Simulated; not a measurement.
The same ligand exchange along the group Mg, Zn, Cd.

Computed with an electronic-structure code on PBE0-D4/def2-TZVP structures; ΔE is electronic, products minus reactants. CCSD(T)/CBS adds triple-zeta CCSD(T) − MP2 to the extrapolated MP2 energy (def2 sets, frozen cores). This one scheme is used for every species. Functionals use def2-TZVPP. Elements past krypton have def2 core potentials. For Cd, Mg outer-core shells are correlated without core-valence functions, which leaves a few kJ/mol of doubt a bond. Scalar relativity is left out up to krypton. Each species was taken in one conformer, which may not be the lowest.

```csv
reaction,CCSD/CBS(def2) (eV),ωB97M-V (eV)
`[SiH3][O][Mg][Cl]` + H–F → `[F][Mg][Cl]` + `O[SiH3]`,-0.17,-0.27
`[SiH3][O][Zn][Cl]` + H–F → `[F][Zn][Cl]` + `O[SiH3]`,-0.06,-0.11
`[SiH3][O][Cd][Cl]` + H–F → `[F][Cd][Cl]` + `O[SiH3]`,-0.06,-0.11
```

(1) Give the CCSD(T)/CBS values in the same order. (An estimate is asked.)

Largest T1 diagnostic: 0.016, for `[F][Zn][Cl]`.

Answers

(1) The program gave: -0.17, -0.05, -0.04 eV.

Wall-clock times of runs on species here (2 to 7 atoms): PBE0-D4/def2-TZVPP single point (8 runs), 0.15 to 5.5 s each; PBE0-D4/def2-TZVP vibrational analysis (8 runs), 1.2 s to 2.6 min each. They ran on 2 to 4 threads of Arm Neoverse V1 (where recorded). Some hosts were shared with other jobs. The program was a development build.
